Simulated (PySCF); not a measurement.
Te(vinyl)2, C₄H₆Te.
Bonds: Te1–C2, Te1–C7, C2–C3, C7–C8. Hydrogens: H4 on C2; H5, H6 on C3; H9 on C7; H10, H11 on C8.

The closed-shell ground state was solved at several levels (PySCF, density fitting, gas phase). The structure is a single PBE0-D3(BJ)/def2-SVP conformer in the gas phase; no vibrational or solvent corrections. Atoms past krypton carry effective core potentials; spin–orbit coupling is left out.

```
                          level  basis functions  total energy (Eh)  HOMO (eV)  LUMO (eV)  gap (eV)  dipole (D)
 KT2/pcSseg-1 (def2-TZVP on Te)              148          -428.3199      -4.86      -1.66      3.20        0.46
PBE0/pcSseg-1 (def2-TZVP on Te)              148          -423.7875      -5.74      -0.66      5.08        0.57
```

(1) What might CAM-B3LYP/def2-SVPD (163 basis functions) give for the same quantities?

(2) Over all these levels, which gives the widest orbital gap and which the narrowest?

(3) How far do the dipole and the HOMO energy spread over the levels?

Answers

(1) Total energy -423.7692 Eh, HOMO -6.88 eV, LUMO 0.16 eV, gap 7.04 eV, dipole 0.67 D.

(2) CAM-B3LYP/def2-SVPD (range-separated hybrid) has the widest, 7.04 eV, and KT2/pcSseg-1 (def2-TZVP on Te) (GGA) the narrowest, 3.20 eV. Functional and basis both differ between the two, so the spread mixes both effects.

(3) The dipole runs from 0.46 to 0.67 D (mean 0.57 D) and the HOMO from -6.88 to -4.86 eV.

Wall-clock times with 11 atoms in the input: PBE0/pcSseg-1 Te:def2-TZVP NMR shielding, 13 s; KT2/pcSseg-1 Te:def2-TZVP NMR shielding, 19 s; TDDFT CAM-B3LYP/def2-SVPD, 39 s. They ran on one thread (processor not recorded). The times give a sense of scale, and aren't a controlled comparison.
